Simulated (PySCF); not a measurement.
Geometries of 2 isomers of C4H9ClSi, from PBE0-D3(BJ)/def2-SVP geometry optimisation, gas phase in PySCF 2.14.0. One conformer each, no zero-point energy, no frequencies.

Task: Which is lower in electronic energy at this level?
A.
```xyz
15
angstrom
Cl     2.054    5.056    1.327
Si     1.725    3.297    0.262
C      2.528    1.824    1.131
C      1.359    0.839    1.313
C      0.067    1.631    1.543
C     -0.052    2.699    0.445
H      2.171    3.562   -1.135
H      3.380    1.390    0.587
H      2.908    2.168    2.107
H      1.245    0.230    0.398
H      1.547    0.130    2.136
H      0.118    2.126    2.529
H     -0.812    0.966    1.571
H     -0.777    3.492    0.679
H     -0.365    2.240   -0.509
```
B.
```xyz
15
angstrom
Si    -1.051   -0.061    0.170
C      0.590    0.848   -0.031
C      1.673    0.495    1.024
C      2.285   -0.457   -0.006
Cl     4.061   -0.538   -0.114
C      1.533    0.271   -1.122
H     -0.810   -1.532    0.311
H     -1.919    0.164   -1.027
H     -1.767    0.421    1.392
H      0.374    1.924   -0.129
H      2.343    1.346    1.213
H      1.368    0.063    1.990
H      1.934   -1.490    0.124
H      1.112   -0.345   -1.932
H      2.163    1.057   -1.566
```

Result: A. That is `Cl[SiH]1CCCC1`, 63.0 kcal/mol below the other.

| SMILES | atoms numbered as above | E (Eh) | relative (kcal/mol) | relative (kJ/mol) | dipole (D) |
| --- | --- | --- | --- | --- | --- |
| Cl[SiH]1CCCC1 | [Cl:1][SiH:2]1[CH2:3][CH2:4][CH2:5][CH2:6]1 | -906.80441 | 0.0 | 0.0 | 2.06 |
| [SiH3][C@H]1C[C@H](Cl)C1 | [SiH3:1][C@H:2]1[CH2:3][C@H:4]([Cl:5])[CH2:6]1 | -906.70409 | 63.0 | 263.4 | 1.43 |

As drawn, the higher has a four-membered ring, which the lower lacks.

Run times: of two timed runs behind this (PBE0-D3(BJ)/def2-SVP geometry optimisation; inputs of 15 atoms), the shorter needed 2.5 min of wall time and the longer 4.4 min, on one thread (processor not recorded).
